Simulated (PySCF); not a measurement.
NICS in isomers of C7H4N2.

NICS is the negative of the GIAO shielding at a point without a nucleus: at the ring centre (0) and 1 Å above and below it (1); zz is the component along the ring normal. Level: GIAO PBE0/pcSseg-1 (PySCF, non-relativistic, gas phase) on the GFN2-xTB geometries, one conformer each. Atom numbers follow the mapped SMILES.

Question: Order these rings by mean NICS(1)zz, lowest (most negative) first (ppm).
A. ring C5–C6–C7–N8–C9 in `[N:1]#[C:2][C:3]#[C:4][c:5]1[cH:6][cH:7][nH:8][cH:9]1`
B. ring N3–C4–C5–C6–C7 in `[CH:1]#[C:2][n:3]1[cH:4][cH:5][cH:6][c:7]1[C:8]#[N:9]`
C. ring C3–C4–C5–C6–C9 in `[N:1]#[C:2][C:3]1=[CH:4][CH:5]=[C:6]([C:7]#[N:8])[CH2:9]1`
D. ring C5–C6–C7 in `[N:1]#[C:2][CH2:3]/[CH:4]=[C:5]1[CH:6]=[C:7]/1[C:8]#[N:9]`

Answer: A (-28.5), B (-26.4), C (-11.6), D (-10.5).

```csv
SMILES,ring,NICS(0),NICS(1),NICS(1)zz,HOMA,rms pucker (Å),ring atoms with four or more neighbours
N#CC#Cc1cc[nH]c1,5-membered ring with N; formal bonds all aromatic,-14.4,-11.0,-28.5,0.88,0.00,0
C#Cn1cccc1C#N,5-membered ring with N; formal bonds all aromatic,-14.2,-10.7,-26.4,0.92,0.00,0
N#CC1=CC=C(C#N)C1,"5-membered carbocycle; formal bonds 2 double, 3 single",-4.6,-6.3,-11.6,–,0.00,1
N#CC/C=C1C=C/1C#N,"3-membered carbocycle; formal bonds 1 double, 2 single",-25.1,-7.4,-10.5,-0.05,0.00,0
```

NICS(0) gives another order. The isotropic NICS(1) gives another order. HOMA uses Krygowski's 1993 parameters; it is left out where a ring has a four-coordinate atom, a triple bond, no multiple bond or a kind of bond without parameters. NICS(1) and NICS(1)zz are means over the two faces.

Run times: 4 timed runs behind this (PBE0/pcSseg-1 NMR shielding; inputs of 13 atoms) took 18 to 47 s of wall time each, on one thread of various Arm Neoverse processors. The hosts were shared, so the times are rough.
